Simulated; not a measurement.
Relaxation of C12H15Nb⁻, that is NbCp2Me(CH2) with one electron more with UKS PBE-D4/def2-SVP.

```sh
$ dft run in.yaml --threads 2 --pin off --events-out ev --progress --plain --max-ram 32768MiB --backend cuda --devices 0, --max-vram 18GiB
```

```yaml
crystal:
  periodic: [false, false, false]
  atoms:
    - {symbol: Nb, position_ang: [0.113456, -0.120238, -0.004939]}
    - {symbol: C, position_ang: [-1.625087, -0.694006, 1.558660]}
    - {symbol: C, position_ang: [-1.421289, 0.718534, 1.699619]}
    - {symbol: C, position_ang: [-0.114044, 0.922566, 2.213928]}
    - {symbol: C, position_ang: [0.499657, -0.356050, 2.388245]}
    - {symbol: C, position_ang: [-0.443854, -1.360554, 2.004181]}
    - {symbol: H, position_ang: [-2.542984, -1.180006, 1.208495]}
    - {symbol: H, position_ang: [-2.140031, 1.504383, 1.437285]}
    - {symbol: H, position_ang: [0.348010, 1.891836, 2.427551]}
    - {symbol: H, position_ang: [1.517330, -0.531510, 2.753546]}
    - {symbol: H, position_ang: [-0.292264, -2.444061, 2.044064]}
    - {symbol: C, position_ang: [0.462923, -0.150608, -2.414303]}
    - {symbol: C, position_ang: [-0.186414, 1.091188, -2.125621]}
    - {symbol: C, position_ang: [-1.478778, 0.804208, -1.614385]}
    - {symbol: C, position_ang: [-1.636770, -0.621065, -1.585546]}
    - {symbol: C, position_ang: [-0.444215, -1.210972, -2.102833]}
    - {symbol: H, position_ang: [1.479616, -0.263941, -2.805829]}
    - {symbol: H, position_ang: [0.243025, 2.088699, -2.263648]}
    - {symbol: H, position_ang: [-2.217793, 1.541198, -1.277498]}
    - {symbol: H, position_ang: [-2.532019, -1.165158, -1.263507]}
    - {symbol: H, position_ang: [-0.262539, -2.282460, -2.233526]}
    - {symbol: C, position_ang: [1.588133, 1.611161, 0.043352]}
    - {symbol: H, position_ang: [2.231512, 1.586257, -0.858181]}
    - {symbol: H, position_ang: [2.260913, 1.515086, 0.918240]}
    - {symbol: H, position_ang: [1.096572, 2.608020, 0.090929]}
    - {symbol: C, position_ang: [1.544127, -1.525993, -0.064751]}
    - {symbol: H, position_ang: [1.971249, -1.949874, -0.995396]}
    - {symbol: H, position_ang: [1.981551, -2.026648, 0.821896]}
basis:
  gaussian: {orbitals: def2-SVP}
total_charge: -1
magnetization: {spin_polarized: true, initial_magnetization: 1}
hamiltonian: {xc: pbe, dispersion: d4}
scf: {lower_state_search: "off"}
output: {orbitals: {seedname: orbitals}}
relax: {f_tol: 0.03, max_steps: 70}
```

It took 93 s on 2 threads of AMD EPYC 7R13 on a shared host and a share (18 GiB) of an NVIDIA H100 80GB HBM3, peak host memory 0.95 GiB.

Positions (Å) and forces (eV/Å) at steps 1, 2, 3, 4, 5, 6, 7, 8, 9, 10 of 23:

```xyz
28
step=1 energy=-14213.9426 eV
Nb    0.113   -0.120   -0.005   -2.031    0.113    0.014
C    -1.625   -0.694    1.559   -0.168    0.107   -0.493
C    -1.421    0.719    1.700   -0.138    0.415    0.146
C    -0.114    0.923    2.214    0.162   -0.189    0.343
C     0.500   -0.356    2.388    0.185    0.479    0.142
C    -0.444   -1.361    2.004    0.028   -0.519    0.123
H    -2.543   -1.180    1.208   -0.024    0.027    0.012
H    -2.140    1.504    1.437    0.019    0.021   -0.010
H     0.348    1.892    2.428    0.020    0.014   -0.068
H     1.517   -0.532    2.754    0.035    0.015   -0.046
H    -0.292   -2.444    2.044    0.031    0.034   -0.075
C     0.463   -0.151   -2.414    0.227    0.506   -0.050
C    -0.186    1.091   -2.126    0.089   -0.156   -0.323
C    -1.479    0.804   -1.614   -0.080    0.286   -0.120
C    -1.637   -0.621   -1.586   -0.179    0.096    0.413
C    -0.444   -1.211   -2.103   -0.069   -0.529   -0.173
H     1.480   -0.264   -2.806    0.042    0.012    0.041
H     0.243    2.089   -2.264    0.019    0.014    0.067
H    -2.218    1.541   -1.277    0.025    0.027    0.032
H    -2.532   -1.165   -1.264   -0.034    0.037   -0.005
H    -0.263   -2.282   -2.234    0.034    0.030    0.084
C     1.588    1.611    0.043   -0.039    0.093    0.001
H     2.232    1.586   -0.858    0.072   -0.001   -0.064
H     2.261    1.515    0.918    0.076   -0.007    0.061
H     1.097    2.608    0.091    0.025    0.114    0.008
C     1.544   -1.526   -0.065    1.406   -1.089   -0.052
H     1.971   -1.950   -0.995    0.160    0.042   -0.045
H     1.982   -2.027    0.822    0.105    0.007    0.039
28
step=2 energy=-14214.1480 eV
Nb    0.042   -0.193   -0.009   -0.059    0.494    0.108
C    -1.641   -0.673    1.546   -0.248   -0.031   -0.169
C    -1.433    0.740    1.733    0.017    0.225   -0.231
C    -0.121    0.922    2.247    0.197   -0.187    0.121
C     0.488   -0.359    2.398    0.012    0.200    0.070
C    -0.473   -1.360    2.022    0.182   -0.394   -0.186
H    -2.563   -1.146    1.191   -0.054    0.008    0.079
H    -2.134    1.537    1.457    0.000    0.022    0.037
H     0.366    1.888    2.424   -0.012   -0.020   -0.003
H     1.518   -0.540    2.726   -0.037   -0.007   -0.010
H    -0.314   -2.443    2.019   -0.010    0.025    0.040
C     0.450   -0.158   -2.418    0.002    0.178   -0.048
C    -0.197    1.087   -2.158    0.147   -0.146   -0.088
C    -1.494    0.821   -1.645    0.072    0.138    0.185
C    -1.661   -0.606   -1.582   -0.224   -0.045    0.125
C    -0.481   -1.215   -2.125    0.120   -0.385    0.118
H     1.481   -0.280   -2.772   -0.040   -0.010    0.008
H     0.258    2.080   -2.257   -0.017   -0.023    0.006
H    -2.211    1.569   -1.285    0.006    0.019   -0.032
H    -2.562   -1.136   -1.253   -0.059    0.019   -0.074
H    -0.289   -2.289   -2.209   -0.009    0.040   -0.026
C     1.547    1.586    0.043   -0.103   -0.072   -0.006
H     2.196    1.551   -0.857   -0.009   -0.018   -0.027
H     2.228    1.476    0.913   -0.014   -0.024    0.017
H     1.100    2.607    0.094   -0.054    0.013    0.002
C     1.631   -1.559   -0.068    0.225   -0.158   -0.173
H     2.156   -1.890   -0.998   -0.036    0.115    0.108
H     2.113   -2.016    0.822    0.007    0.021    0.051
28
step=3 energy=-14214.2070 eV
Nb    0.040   -0.183   -0.007   -0.053    0.119    0.084
C    -1.654   -0.661    1.525   -0.041    0.021   -0.099
C    -1.412    0.750    1.719   -0.028    0.105   -0.056
C    -0.104    0.895    2.263    0.122   -0.152    0.033
C     0.480   -0.396    2.396   -0.064    0.062    0.001
C    -0.489   -1.380    1.983    0.059   -0.129   -0.098
H    -2.599   -1.112    1.198    0.014    0.020    0.004
H    -2.101    1.567    1.466    0.017   -0.009    0.043
H     0.400    1.849    2.458   -0.009   -0.024   -0.004
H     1.504   -0.598    2.730   -0.029   -0.014   -0.014
H    -0.352   -2.466    1.979   -0.010    0.011    0.033
C     0.440   -0.200   -2.416   -0.085    0.028    0.023
C    -0.182    1.059   -2.171    0.066   -0.109   -0.042
C    -1.477    0.826   -1.632    0.029    0.052    0.018
C    -1.679   -0.599   -1.562   -0.040    0.001    0.065
C    -0.502   -1.242   -2.090    0.005   -0.107    0.025
H     1.465   -0.342   -2.778   -0.028   -0.017    0.016
H     0.290    2.042   -2.287   -0.019   -0.027   -0.004
H    -2.181    1.596   -1.291    0.023   -0.009   -0.032
H    -2.604   -1.104   -1.258    0.009    0.027   -0.002
H    -0.332   -2.320   -2.170   -0.004    0.028   -0.019
C     1.515    1.598    0.039    0.004   -0.023    0.016
H     2.162    1.565   -0.863   -0.003    0.008    0.012
H     2.196    1.484    0.909   -0.005    0.016   -0.018
H     1.060    2.617    0.094   -0.032   -0.013   -0.003
C     1.662   -1.539   -0.071    0.360    0.058   -0.302
H     2.286   -1.746   -0.988   -0.220    0.080    0.306
H     2.166   -1.961    0.826   -0.037   -0.003    0.013
28
step=4 energy=-14214.2636 eV
Nb    0.044   -0.157   -0.007    0.146   -0.141    0.030
C    -1.664   -0.644    1.484    0.094    0.081    0.050
C    -1.388    0.759    1.723   -0.046    0.023    0.011
C    -0.080    0.851    2.287    0.004   -0.095   -0.047
C     0.469   -0.456    2.388   -0.141   -0.050   -0.061
C    -0.514   -1.409    1.926    0.028    0.068   -0.092
H    -2.626   -1.062    1.158    0.065    0.032   -0.011
H    -2.061    1.601    1.510    0.043   -0.042    0.033
H     0.446    1.786    2.512   -0.015   -0.043    0.005
H     1.486   -0.690    2.725   -0.031   -0.012   -0.024
H    -0.408   -2.499    1.914   -0.009    0.001    0.026
C     0.421   -0.262   -2.417   -0.135   -0.055    0.051
C    -0.170    1.015   -2.206   -0.008   -0.083    0.053
C    -1.462    0.830   -1.640    0.003    0.004   -0.030
C    -1.698   -0.591   -1.525    0.050    0.056   -0.050
C    -0.539   -1.278   -2.046    0.000    0.068    0.075
H     1.440   -0.438   -2.781   -0.028   -0.018    0.015
H     0.323    1.984   -2.355   -0.015   -0.035   -0.011
H    -2.148    1.629   -1.327    0.038   -0.032   -0.024
H    -2.640   -1.062   -1.214    0.057    0.039    0.005
H    -0.395   -2.361   -2.110   -0.001    0.005   -0.012
C     1.491    1.631    0.043   -0.041    0.105    0.004
H     2.140    1.616   -0.859   -0.009   -0.001    0.017
H     2.176    1.545    0.913   -0.022   -0.002   -0.032
H     0.995    2.632    0.092    0.022   -0.010   -0.005
C     1.757   -1.424   -0.061    0.325   -0.104   -0.136
H     2.416   -1.603   -0.961   -0.260    0.115    0.365
H     2.189   -1.944    0.833   -0.113    0.125   -0.204
28
step=5 energy=-14214.3014 eV
Nb    0.063   -0.148   -0.005   -0.141    0.060   -0.062
C    -1.670   -0.627    1.450    0.127    0.051    0.093
C    -1.360    0.762    1.735   -0.046   -0.054   -0.024
C    -0.049    0.796    2.305   -0.019   -0.059   -0.006
C     0.459   -0.528    2.373   -0.103   -0.047   -0.036
C    -0.543   -1.441    1.870    0.037    0.133   -0.004
H    -2.640   -1.007    1.105    0.061    0.024    0.012
H    -2.013    1.628    1.561    0.053   -0.058    0.008
H     0.501    1.709    2.565   -0.017   -0.065    0.000
H     1.467   -0.800    2.706   -0.040   -0.006   -0.005
H    -0.474   -2.534    1.851   -0.005    0.019    0.005
C     0.406   -0.333   -2.409   -0.089   -0.035    0.026
C    -0.142    0.966   -2.226   -0.008   -0.082   -0.014
C    -1.436    0.836   -1.648   -0.013   -0.050    0.019
C    -1.712   -0.575   -1.492    0.080    0.039   -0.057
C    -0.574   -1.313   -1.997    0.024    0.138    0.026
H     1.417   -0.547   -2.776   -0.037   -0.016    0.008
H     0.374    1.917   -2.410   -0.023   -0.066   -0.016
H    -2.100    1.663   -1.362    0.044   -0.042   -0.006
H    -2.665   -1.009   -1.164    0.052    0.030   -0.016
H    -0.464   -2.400   -2.047   -0.002    0.014    0.001
C     1.435    1.698    0.031    0.105   -0.049    0.036
H     2.088    1.679   -0.867    0.027    0.037    0.023
H     2.119    1.614    0.903    0.024    0.051   -0.026
H     0.937    2.698    0.076   -0.052   -0.072   -0.007
C     1.829   -1.342   -0.048    0.129   -0.051    0.131
H     2.527   -1.449   -0.915   -0.078    0.048    0.125
H     2.219   -1.912    0.835   -0.089    0.109   -0.236
28
step=6 energy=-14214.3239 eV
Nb    0.054   -0.128   -0.008    0.214   -0.110   -0.006
C    -1.674   -0.618    1.445    0.093    0.058    0.085
C    -1.349    0.760    1.754   -0.009   -0.098    0.023
C    -0.037    0.763    2.324   -0.054   -0.019   -0.053
C     0.452   -0.568    2.365   -0.074   -0.042   -0.042
C    -0.556   -1.457    1.837    0.004    0.128    0.004
H    -2.647   -0.979    1.092    0.009    0.004   -0.004
H    -1.989    1.638    1.601    0.007   -0.018    0.009
H     0.525    1.661    2.607    0.011   -0.030   -0.006
H     1.455   -0.861    2.694   -0.017   -0.001    0.000
H    -0.506   -2.551    1.809   -0.009    0.015   -0.004
C     0.391   -0.385   -2.410   -0.082   -0.006    0.006
C    -0.133    0.928   -2.258    0.003   -0.080    0.038
C    -1.426    0.837   -1.670   -0.020   -0.054   -0.011
C    -1.727   -0.565   -1.486    0.064    0.056   -0.061
C    -0.600   -1.336   -1.966    0.006    0.141    0.013
H     1.396   -0.626   -2.776   -0.032   -0.014    0.012
H     0.396    1.863   -2.475    0.014   -0.032    0.007
H    -2.072    1.682   -1.399    0.008   -0.017   -0.017
H    -2.686   -0.973   -1.147    0.012    0.009    0.003
H    -0.510   -2.427   -1.996   -0.009    0.019    0.007
C     1.449    1.705    0.039   -0.122    0.113    0.001
H     2.112    1.722   -0.853   -0.026   -0.014   -0.020
H     2.132    1.674    0.914   -0.044   -0.018    0.000
H     0.883    2.670    0.071    0.091   -0.012   -0.006
C     1.859   -1.259   -0.040    0.012   -0.024    0.009
H     2.602   -1.271   -0.875   -0.050    0.027    0.108
H     2.206   -1.899    0.803    0.001    0.020   -0.093
28
step=7 energy=-14214.3365 eV
Nb    0.059   -0.124   -0.007    0.205   -0.043   -0.004
C    -1.672   -0.619    1.445    0.044    0.050    0.049
C    -1.337    0.753    1.767   -0.024   -0.118    0.029
C    -0.023    0.737    2.333   -0.057   -0.007   -0.031
C     0.453   -0.598    2.361   -0.017   -0.034   -0.030
C    -0.559   -1.471    1.820    0.001    0.113    0.031
H    -2.647   -0.968    1.088    0.002    0.000   -0.007
H    -1.972    1.636    1.630    0.000   -0.011   -0.002
H     0.547    1.626    2.625    0.011   -0.024    0.000
H     1.451   -0.904    2.691   -0.006    0.001   -0.002
H    -0.521   -2.566    1.787   -0.007    0.004   -0.007
C     0.382   -0.428   -2.410   -0.072    0.027   -0.014
C    -0.110    0.898   -2.273    0.020   -0.104    0.005
C    -1.405    0.846   -1.683   -0.041   -0.060    0.029
C    -1.736   -0.546   -1.479    0.032    0.044   -0.051
C    -0.625   -1.349   -1.943    0.015    0.141   -0.023
H     1.379   -0.699   -2.776   -0.027   -0.016    0.018
H     0.441    1.817   -2.507    0.008   -0.037    0.002
H    -2.033    1.709   -1.427    0.008   -0.018   -0.013
H    -2.703   -0.928   -1.134    0.014    0.007    0.001
H    -0.560   -2.442   -1.960   -0.008    0.017    0.007
C     1.415    1.738    0.034   -0.025    0.031   -0.001
H     2.087    1.748   -0.852   -0.014    0.004   -0.006
H     2.091    1.720    0.915   -0.031    0.000   -0.006
H     0.846    2.701    0.049    0.050   -0.021   -0.007
C     1.889   -1.212   -0.030    0.075   -0.053    0.020
H     2.685   -1.116   -0.818   -0.165   -0.049    0.241
H     2.178   -1.958    0.754    0.010    0.156   -0.225
28
step=8 energy=-14214.3446 eV
Nb    0.064   -0.121   -0.007    0.146   -0.042    0.016
C    -1.670   -0.631    1.442    0.013    0.040    0.048
C    -1.343    0.738    1.775   -0.030   -0.066    0.013
C    -0.028    0.726    2.337   -0.038    0.014   -0.025
C     0.454   -0.607    2.359    0.007   -0.021   -0.010
C    -0.555   -1.480    1.814    0.005    0.052    0.006
H    -2.642   -0.982    1.080    0.006    0.000    0.001
H    -1.982    1.619    1.640   -0.002   -0.005   -0.003
H     0.540    1.615    2.633    0.013   -0.010    0.002
H     1.453   -0.911    2.688   -0.010    0.001    0.003
H    -0.513   -2.574    1.773   -0.004   -0.001   -0.007
C     0.371   -0.445   -2.414   -0.051    0.014   -0.015
C    -0.101    0.888   -2.280    0.031   -0.071    0.005
C    -1.396    0.856   -1.685   -0.045   -0.034    0.032
C    -1.744   -0.529   -1.474   -0.001    0.033   -0.042
C    -0.645   -1.348   -1.937    0.038    0.082   -0.023
H     1.363   -0.731   -2.780   -0.016   -0.018    0.014
H     0.462    1.797   -2.520    0.007   -0.024   -0.005
H    -2.013    1.728   -1.434    0.006   -0.009   -0.010
H    -2.714   -0.898   -1.122    0.012    0.007   -0.006
H    -0.594   -2.441   -1.946   -0.007    0.006    0.005
C     1.414    1.746    0.022   -0.006   -0.008    0.025
H     2.097    1.744   -0.856   -0.006    0.001   -0.002
H     2.078    1.733    0.913   -0.013    0.009   -0.001
H     0.853    2.713    0.021    0.014   -0.007   -0.007
C     1.898   -1.192   -0.016    0.004    0.014   -0.018
H     2.712   -1.056   -0.774   -0.093   -0.041    0.131
H     2.182   -1.957    0.746    0.018    0.083   -0.128
28
step=9 energy=-14214.3525 eV
Nb    0.074   -0.120   -0.004   -0.004    0.076   -0.003
C    -1.667   -0.655    1.452   -0.026    0.004   -0.007
C    -1.360    0.711    1.793   -0.024    0.012    0.011
C    -0.039    0.716    2.342   -0.019    0.022    0.000
C     0.459   -0.613    2.358    0.041   -0.003    0.010
C    -0.541   -1.491    1.812    0.024   -0.078   -0.004
H    -2.634   -1.017    1.085    0.007   -0.005   -0.008
H    -2.009    1.585    1.661   -0.001    0.003   -0.007
H     0.521    1.609    2.638   -0.004    0.001    0.015
H     1.460   -0.907    2.688    0.004   -0.001   -0.005
H    -0.486   -2.584    1.759   -0.003   -0.001    0.008
C     0.354   -0.491   -2.420   -0.045    0.012    0.004
C    -0.070    0.857   -2.292    0.059   -0.024   -0.020
C    -1.367    0.876   -1.695   -0.025   -0.016    0.062
C    -1.760   -0.493   -1.475   -0.023    0.022   -0.009
C    -0.687   -1.350   -1.924    0.045   -0.006   -0.053
H     1.335   -0.818   -2.781   -0.033   -0.005    0.010
H     0.525    1.742   -2.546   -0.005   -0.021    0.002
H    -1.958    1.770   -1.458    0.018   -0.012   -0.009
H    -2.741   -0.827   -1.118    0.019    0.009    0.000
H    -0.671   -2.445   -1.916   -0.005    0.016    0.002
C     1.404    1.756    0.035    0.066   -0.004   -0.029
H     2.123    1.723   -0.815   -0.020    0.015    0.040
H     2.029    1.773    0.954   -0.010    0.011   -0.052
H     0.850    2.725   -0.024   -0.014   -0.020    0.006
C     1.914   -1.141   -0.028   -0.045    0.025   -0.021
H     2.735   -0.942   -0.758    0.001   -0.008    0.019
H     2.208   -1.950    0.677    0.023   -0.027    0.035
28
step=10 energy=-14214.3563 eV
Nb    0.082   -0.114   -0.001   -0.079   -0.021   -0.010
C    -1.662   -0.689    1.454   -0.007   -0.010   -0.015
C    -1.381    0.678    1.809    0.005    0.036    0.016
C    -0.058    0.701    2.352    0.009    0.002   -0.021
C     0.464   -0.620    2.358    0.015    0.051    0.013
C    -0.521   -1.509    1.805   -0.004   -0.072   -0.023
H    -2.620   -1.063    1.078    0.008   -0.008   -0.007
H    -2.044    1.541    1.680    0.001   -0.001   -0.003
H     0.488    1.600    2.658   -0.003    0.011    0.004
H     1.469   -0.902    2.688    0.004    0.003   -0.001
H    -0.450   -2.601    1.741    0.001    0.011    0.005
C     0.335   -0.530   -2.429   -0.062    0.009    0.033
C    -0.036    0.833   -2.299    0.034   -0.004   -0.019
C    -1.333    0.903   -1.693    0.016   -0.018    0.011
C    -1.775   -0.450   -1.473    0.003    0.012    0.003
C    -0.731   -1.346   -1.918    0.033    0.004   -0.038
H     1.303   -0.898   -2.789   -0.056    0.016    0.021
H     0.591    1.694   -2.563   -0.041   -0.048    0.013
H    -1.893    1.819   -1.465    0.036   -0.033   -0.018
H    -2.766   -0.749   -1.110    0.042    0.017   -0.007
H    -0.752   -2.442   -1.900   -0.001    0.052    0.010
C     1.403    1.769    0.022    0.046    0.034    0.014
H     2.128    1.733   -0.824   -0.032    0.009    0.073
H     2.021    1.815    0.946   -0.032   -0.002   -0.056
H     0.834    2.730   -0.059    0.015   -0.039    0.009
C     1.918   -1.116   -0.024    0.080    0.049   -0.039
H     2.755   -0.869   -0.722   -0.024   -0.024    0.008
H     2.230   -1.917    0.681   -0.007   -0.037    0.023
```

In the def2 sets Nb takes a core potential; there is no spin–orbit coupling. The highest occupied level of the relaxed charge -1 doublet lies above zero (up to 2.27 eV). By energy differences it is unbound by 0.51 eV (each at its own geometry, against the charge 0 singlet, at PBE0-D4/def2-TZVP) and held by the finite basis.
